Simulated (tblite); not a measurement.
Species: C₅H₁₃GaN₂O.
Atom-mapped SMILES: `[CH3:1][NH:2][GaH2-:3][O+:4]([CH3:5])[CH2:6][CH2:7][C:8]#[N:9]` (hydrogens: H10, H11, H12 on C1; H13 on N2; H14, H15 on Ga3; H16, H17, H18 on C5; H19, H20 on C6; H21, H22 on C7)
Bond orders are those of one Lewis drawing.

Computed with GFN2-xTB (tblite), gas phase: L-BFGS steps from a force-field or distance-geometry start until the largest atomic force falls under 0.01 eV/Å.

At the end of the run (lengths in Å): Ga3–O4 2.185, Ga3–H15 1.550, Ga3–H14 1.551, N2–Ga3 1.844, O4–C6 1.418, C6–H20 1.101, C7–C8 1.438, C1–N2–Ga3 125.8°, Ga3–O4–C5 121.2°, N2–Ga3–O4 102.4°, Ga3–O4–C6 125.7°, C1–N2–Ga3–O4 124°, N2–Ga3–O4–C5 112°, Ga3–O4–C6–C7 -10°, H14–Ga3–N2–C1 -136°, H16–C5–O4–Ga3 125°.

Question: These geometries were met on the way; a selection of coordinates is given. Order them by energy above the end point, lowest first.
A. Ga3–O4 1.804, Ga3–H15 1.631, Ga3–H14 1.617, N2–Ga3 1.896, O4–C6 1.377, C6–H20 1.142, C7–C8 1.478, C1–N2–Ga3 105.4°, Ga3–O4–C5 106.3°, N2–Ga3–O4 115.9°, Ga3–O4–C6 115.1°, C1–N2–Ga3–O4 166°, N2–Ga3–O4–C5 117°, Ga3–O4–C6–C7 -61°, H14–Ga3–N2–C1 -68°, H16–C5–O4–Ga3 175°
B. Ga3–O4 2.190, Ga3–H15 1.540, Ga3–H14 1.550, N2–Ga3 1.844, O4–C6 1.422, C6–H20 1.102, C7–C8 1.440, C1–N2–Ga3 109.9°, Ga3–O4–C5 105.2°, N2–Ga3–O4 105.6°, Ga3–O4–C6 123.5°, C1–N2–Ga3–O4 168°, N2–Ga3–O4–C5 121°, Ga3–O4–C6–C7 -54°, H14–Ga3–N2–C1 -77°, H16–C5–O4–Ga3 168°
C. Ga3–O4 1.972, Ga3–H15 1.545, Ga3–H14 1.564, N2–Ga3 1.866, O4–C6 1.423, C6–H20 1.083, C7–C8 1.435, C1–N2–Ga3 100.2°, Ga3–O4–C5 105.5°, N2–Ga3–O4 110.6°, Ga3–O4–C6 116.7°, C1–N2–Ga3–O4 168°, N2–Ga3–O4–C5 116°, Ga3–O4–C6–C7 -59°, H14–Ga3–N2–C1 -73°, H16–C5–O4–Ga3 175°
D. Ga3–O4 2.189, Ga3–H15 1.556, Ga3–H14 1.579, N2–Ga3 1.864, O4–C6 1.419, C6–H20 1.101, C7–C8 1.437, C1–N2–Ga3 117.0°, Ga3–O4–C5 112.9°, N2–Ga3–O4 104.6°, Ga3–O4–C6 126.5°, C1–N2–Ga3–O4 178°, N2–Ga3–O4–C5 129°, Ga3–O4–C6–C7 -44°, H14–Ga3–N2–C1 -74°, H16–C5–O4–Ga3 159°
E. Ga3–O4 2.193, Ga3–H15 1.563, Ga3–H14 1.560, N2–Ga3 1.855, O4–C6 1.425, C6–H20 1.101, C7–C8 1.440, C1–N2–Ga3 98.5°, Ga3–O4–C5 105.2°, N2–Ga3–O4 103.5°, Ga3–O4–C6 121.2°, C1–N2–Ga3–O4 169°, N2–Ga3–O4–C5 118°, Ga3–O4–C6–C7 -56°, H14–Ga3–N2–C1 -83°, H16–C5–O4–Ga3 172°

Answer: D (0.162 eV), B (0.266 eV), E (0.434 eV), C (0.754 eV), A (1.398 eV).

```json
{"step": "30", "E above end (eV)": "0.162", "rms distance from the end, all atoms (Å)": "0.681", "largest force (eV/Å)": "0.170", "rms shift of all bonds from the end (Å)": "0.008"}
{"step": "17", "E above end (eV)": "0.266", "rms distance from the end, all atoms (Å)": "0.725", "largest force (eV/Å)": "0.270", "rms shift of all bonds from the end (Å)": "0.004"}
{"step": "9", "E above end (eV)": "0.434", "rms distance from the end, all atoms (Å)": "0.755", "largest force (eV/Å)": "0.495", "rms shift of all bonds from the end (Å)": "0.007"}
{"step": "3", "E above end (eV)": "0.754", "rms distance from the end, all atoms (Å)": "0.768", "largest force (eV/Å)": "1.193", "rms shift of all bonds from the end (Å)": "0.048"}
{"step": "0", "E above end (eV)": "1.398", "rms distance from the end, all atoms (Å)": "0.775", "largest force (eV/Å)": "3.243", "rms shift of all bonds from the end (Å)": "0.090"}
```

Rows stand in the order of the answer.

Cost: the GFN2-xTB geometry optimisation behind this (22 atoms in its input) took 3 s (wall time) on one thread of Arm Neoverse N1, with a peak memory of 0.18 GiB. The host was shared, so the time is rough.
